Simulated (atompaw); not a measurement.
u(r) = r·R(r): atom against pseudo-atom (actinium (Ac))

Columns: radius, all-electron u(r) and pseudo u(r) of the 7p shell (level -1.18 eV) of actinium in the configuration [Xe] 4f14 5d10 6s2 6p6 6d1 7s2 7p0; PBE, scalar-relativistic, PAW (atompaw) scheme, atompaw 4.2.0.5.

```csv
r (bohr),all-electron,pseudo
0.115,0.0557,-0.0028
0.231,-0.0598,-0.0111
0.346,-0.0530,-0.0242
0.462,0.0452,-0.0416
0.577,0.1092,-0.0619
0.692,0.1115,-0.0839
0.808,0.0681,-0.1067
0.923,0.0046,-0.1282
1.038,-0.0606,-0.1475
1.154,-0.1169,-0.1634
1.269,-0.1584,-0.1745
1.385,-0.1844,-0.1802
1.500,-0.1955,-0.1800
1.615,-0.1937,-0.1736
1.731,-0.1811,-0.1611
1.846,-0.1602,-0.1428
1.962,-0.1328,-0.1193
2.077,-0.1011,-0.0915
2.192,-0.0664,-0.0603
2.308,-0.0298,-0.0263
2.423,0.0072,0.0089
2.538,0.0440,0.0448
2.654,0.0805,0.0807
2.769,0.1155,0.1155
2.885,0.1493,0.1493
3.000,0.1812,0.1812
```

(1) How many radial nodes do the two functions have?

(2) Is the pseudo-wave norm-conserving?

Answers

(1) The all-electron 7p function has n − l − 1 = 5 (the table is too coarse to show those close to the nucleus); the pseudo-wave has 1, since 1 lower shell of the same l stays in the valence.

(2) No, it belongs to a PAW set: the norm inside the radius is not constrained, and the difference is carried by the augmentation charge.

Timing: the atompaw run behind this took 25 s (wall time) on one thread (processor not recorded).
